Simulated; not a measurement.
**Nudged elastic band run: AlFH$_{4}$OS**

input.yaml

```yaml
crystal:
  periodic: [false, false, false]
  atoms:
    - { symbol: Al, position_ang: [-0.05489, -0.068926, 0.060455] }
    - { symbol: F, position_ang: [-0.335708, -0.637768, 1.60024] }
    - { symbol: H, position_ang: [1.434661, 0.050942, -0.434508] }
    - { symbol: O, position_ang: [-1.323002, -0.244565, -1.07731] }
    - { symbol: H, position_ang: [-2.13839, -0.698786, -0.842522] }
    - { symbol: S, position_ang: [-0.459142, 2.408572, 0.626995] }
    - { symbol: H, position_ang: [-1.662741, 2.266672, 1.209738] }
    - { symbol: H, position_ang: [0.197713, 2.507059, 1.796613] }
basis:
  gaussian: { orbitals: "6-31G*" }
hamiltonian:
  xc: cam_b3lyp
  dispersion: d4
neb:
  order_check: false
  images: 5
  f_tol: 0.05
  max_iterations: 60
  final_atoms:
    - { symbol: Al, position_ang: [-0.12374787, 0.42334162, -0.04471387] }
    - { symbol: F, position_ang: [0.0295146, 0.07970688, 1.86416614] }
    - { symbol: H, position_ang: [1.24961386, -0.029978, -0.66410935] }
    - { symbol: O, position_ang: [-1.65576366, -0.17169896, -0.50215861] }
    - { symbol: H, position_ang: [-1.76028525, -0.94737371, -1.06136437] }
    - { symbol: S, position_ang: [-0.3125039, 2.57555978, 0.70598893] }
    - { symbol: H, position_ang: [-1.65740762, 2.5794961, 0.64104592] }
    - { symbol: H, position_ang: [-0.11091915, 1.07414628, 2.00084621] }
  initial_path:
    images:
      - { positions_ang: [[-0.05489, -0.068926, 0.060455], [-0.335708, -0.637768, 1.60024], [1.434661, 0.050942, -0.434508], [-1.323002, -0.244565, -1.07731], [-2.13839, -0.698786, -0.842522], [-0.459142, 2.408572, 0.626995], [-1.662741, 2.266672, 1.209738], [0.197713, 2.507059, 1.796613]] }
      - { positions_ang: [[-0.0266678, -0.03538303, 0.03583102], [-0.2196788, -0.43313082, 1.74207738], [1.4185615, 0.06896774, -0.54972653], [-1.38297378, -0.16420122, -1.02414469], [-2.08597683, -0.75737552, -0.80736222], [-0.43625018, 2.40667917, 0.70304078], [-1.67663606, 2.43896472, 0.99234965], [0.06812295, 2.05867897, 1.84763561]] }
      - { positions_ang: [[0.0015544, -0.00184007, 0.01120704], [-0.10364961, -0.22849364, 1.88391476], [1.402462, 0.08699348, -0.66494506], [-1.44294555, -0.08383744, -0.97097938], [-2.03356366, -0.81596505, -0.77220244], [-0.41335836, 2.40478635, 0.77908657], [-1.69053112, 2.61125743, 0.7749613], [-0.0614671, 1.61029893, 1.89865821]] }
      - { positions_ang: [[0.0297766, 0.0317029, -0.01341693], [0.01237959, -0.02385645, 2.02575214], [1.3863625, 0.10501922, -0.78016358], [-1.50291733, -0.00347366, -0.91781407], [-1.9811505, -0.87455457, -0.73704266], [-0.39046654, 2.40289352, 0.85513235], [-1.70442618, 2.78355015, 0.55757295], [-0.19105715, 1.1619189, 1.94968082]] }
      - { positions_ang: [[-0.02139822, 0.16224914, -0.02384925], [0.01809126, 0.01066466, 1.97189014], [1.34077962, 0.06002014, -0.74147884], [-1.5538661, -0.05954876, -0.77926225], [-1.90752875, -0.89882762, -0.84514989], [-0.36447899, 2.46044894, 0.80541788], [-1.68875333, 2.71553213, 0.58539727], [-0.16434448, 1.13266136, 1.96673595]] }
      - { positions_ang: [[-0.07257305, 0.29279538, -0.03428156], [0.02380293, 0.04518577, 1.91802814], [1.29519674, 0.01502107, -0.70279409], [-1.60481488, -0.11562386, -0.64071043], [-1.833907, -0.92310066, -0.95325713], [-0.33849145, 2.51800436, 0.7557034], [-1.67308047, 2.64751412, 0.61322159], [-0.13763182, 1.10340382, 1.98379108]] }
      - { positions_ang: [[-0.12374787, 0.42334162, -0.04471387], [0.0295146, 0.07970688, 1.86416614], [1.24961386, -0.029978, -0.66410935], [-1.65576366, -0.17169896, -0.50215861], [-1.76028525, -0.94737371, -1.06136437], [-0.3125039, 2.57555978, 0.70598893], [-1.65740762, 2.5794961, 0.64104592], [-0.11091915, 1.07414628, 2.00084621]] }
```

Launched with:

```bash
$ dft run input.yaml --threads 2 --pin off --max-ram 3072MiB --backend cpu --events-out ev --progress --plain --runs-dir out
```

Output, in part (warnings, iteration lines, the closing report on the highest movable image, with atoms numbered from 0):

```
NEB end point (image 0): max|allowed force component| = 1.444e-2 eV/Å (the criterion of neb.relax_end_points is 1.000e-2)
NEB end point (image 6): max|allowed force component| = 1.476e-2 eV/Å (the criterion of neb.relax_end_points is 1.000e-2)
NEB iter   1: max|band force component| = 3.928e0 eV/Å  barrier→ = 1.9376 eV  barrier← = 1.1869 eV  Δτ_max = 0.2000 Å  (179 SCF iters)
NEB iter   2: max|band force component| = 1.893e0 eV/Å  barrier→ = 1.1070 eV  barrier← = 0.3562 eV  Δτ_max = 0.1982 Å  (151 SCF iters)
NEB iter   3: max|band force component| = 1.652e0 eV/Å  barrier→ = 0.8497 eV  barrier← = 0.0990 eV  Δτ_max = 0.1016 Å  (149 SCF iters)
NEB iter   4: max|band force component| = 1.402e0 eV/Å  barrier→ = 0.8034 eV  barrier← = 0.0526 eV  Δτ_max = 0.1010 Å  (145 SCF iters)
NEB iter   5: max|band force component| = 1.036e0 eV/Å  barrier→ = 0.7956 eV  barrier← = 0.0448 eV  Δτ_max = 0.0997 Å  (146 SCF iters)
NEB iter   6: max|band force component| = 5.999e-1 eV/Å  barrier→ = 0.7881 eV  barrier← = 0.0374 eV  Δτ_max = 0.0994 Å  (145 SCF iters)
NEB iter   7: max|band force component| = 7.357e-1 eV/Å  barrier→ = 0.7853 eV  barrier← = 0.0346 eV  Δτ_max = 0.0997 Å  (150 SCF iters)
NEB iter   8: max|band force component| = 5.794e-1 eV/Å  barrier→ = 0.7838 eV  barrier← = 0.0330 eV  Δτ_max = 0.0991 Å  (145 SCF iters)
NEB iter   9: max|band force component| = 4.422e-1 eV/Å  barrier→ = 0.7867 eV  barrier← = 0.0360 eV  CI = image 5  Δτ_max = 0.0981 Å  (147 SCF iters)
NEB iter  10: max|band force component| = 3.699e-1 eV/Å  barrier→ = 0.7942 eV  barrier← = 0.0434 eV  CI = image 5  Δτ_max = 0.0991 Å  (147 SCF iters)
NEB iter  11: max|band force component| = 2.917e-1 eV/Å  barrier→ = 0.7847 eV  barrier← = 0.0340 eV  CI = image 5  Δτ_max = 0.0993 Å  (141 SCF iters)
NEB iter  12: max|band force component| = 4.105e-1 eV/Å  barrier→ = 0.7696 eV  barrier← = 0.0189 eV  CI = image 5  Δτ_max = 0.0502 Å  (142 SCF iters)
NEB iter  13: max|band force component| = 2.238e-1 eV/Å  barrier→ = 0.7638 eV  barrier← = 0.0131 eV  CI = image 5  Δτ_max = 0.0499 Å  (144 SCF iters)
NEB iter  14: max|band force component| = 1.513e-1 eV/Å  barrier→ = 0.7589 eV  barrier← = 0.0081 eV  CI = image 5  Δτ_max = 0.0499 Å  (137 SCF iters)
NEB iter  15: max|band force component| = 1.318e-1 eV/Å  barrier→ = 0.7565 eV  barrier← = 0.0058 eV  CI = image 5  Δτ_max = 0.0999 Å  (134 SCF iters)
NEB iter  16: max|band force component| = 1.434e-1 eV/Å  barrier→ = 0.7509 eV  barrier← = 0.0002 eV  CI = image 5  Δτ_max = 0.0500 Å  (141 SCF iters)
NEB iter  17: max|band force component| = 1.732e-1 eV/Å  barrier→ = 0.7533 eV  barrier← = 0.0025 eV  CI = image 5  Δτ_max = 0.0498 Å  (139 SCF iters)
NEB iter  18: max|band force component| = 2.433e-1 eV/Å  barrier→ = 0.7548 eV  barrier← = 0.0041 eV  CI = image 5  Δτ_max = 0.0251 Å  (139 SCF iters)
NEB iter  19: max|band force component| = 1.369e-1 eV/Å  barrier→ = 0.7549 eV  barrier← = 0.0042 eV  CI = image 5  Δτ_max = 0.0250 Å  (145 SCF iters)
NEB iter  20: max|band force component| = 3.100e-1 eV/Å  barrier→ = 0.7551 eV  barrier← = 0.0043 eV  CI = image 5  Δτ_max = 0.0125 Å  (137 SCF iters)
NEB iter  21: max|band force component| = 1.288e-1 eV/Å  barrier→ = 0.7551 eV  barrier← = 0.0044 eV  CI = image 5  Δτ_max = 0.0251 Å  (131 SCF iters)
NEB iter  22: max|band force component| = 4.767e-2 eV/Å  barrier→ = 0.7551 eV  barrier← = 0.0044 eV  CI = image 5  Δτ_max = 0.0000 Å  (265 SCF iters)
Total energy: -22262.12523917 eV, -818.1180127289 hartree
Atom 0 at    -0.109273     0.358099    -0.006730 Å, force    -0.008008    -0.007400     0.019670 eV/Å
Atom 1 at     0.006093     0.100412     1.853401 Å, force     0.003634    -0.007779    -0.008846 eV/Å
Atom 2 at     1.262465    -0.059115    -0.652956 Å, force    -0.000114    -0.000152    -0.000703 eV/Å
Atom 3 at    -1.649717    -0.167120    -0.516270 Å, force     0.010038    -0.006164    -0.008185 eV/Å
Atom 4 at    -1.772497    -0.924689    -1.096336 Å, force    -0.004694     0.006035     0.002330 eV/Å
Atom 5 at    -0.297858     2.546460     0.760979 Å, force    -0.001434     0.004141     0.005306 eV/Å
Atom 6 at    -1.643292     2.547837     0.700454 Å, force    -0.000074     0.000094    -0.000591 eV/Å
Atom 7 at    -0.137419     1.181315     1.897158 Å, force     0.000652     0.011225    -0.008981 eV/Å
Dipole moment:    -0.117726    -0.199018    -0.018197 e Å
```

It converged. The top lies less than 8 meV above the higher end, about what the thresholds resolve: that end is a shoulder or a very shallow well. A vibrational analysis at the climbing image gives one clearly imaginary mode, 345i cm⁻¹: a first-order saddle point. The orbitals stay closed-shell, which can raise the energy where a bond breaks towards radicals; this wasn't checked here.

Final band (atoms are numbered from 1 in the order of the input):

```csv
image,path coordinate (Å),energy (eV),S6–H8 (Å)
0,0.00,0.00,1.35
1,0.60,0.01,1.34
2,1.19,0.02,1.35
3,1.79,0.02,1.35
4,2.39,0.19,1.37
5,2.99,0.76,1.78
6,3.20,0.75,1.99
```

Run time: 2.2 min on 2 threads of Intel(R) Xeon(R) 6975P-C (Granite Rapids) (shared host), peak memory 0.2 GiB.
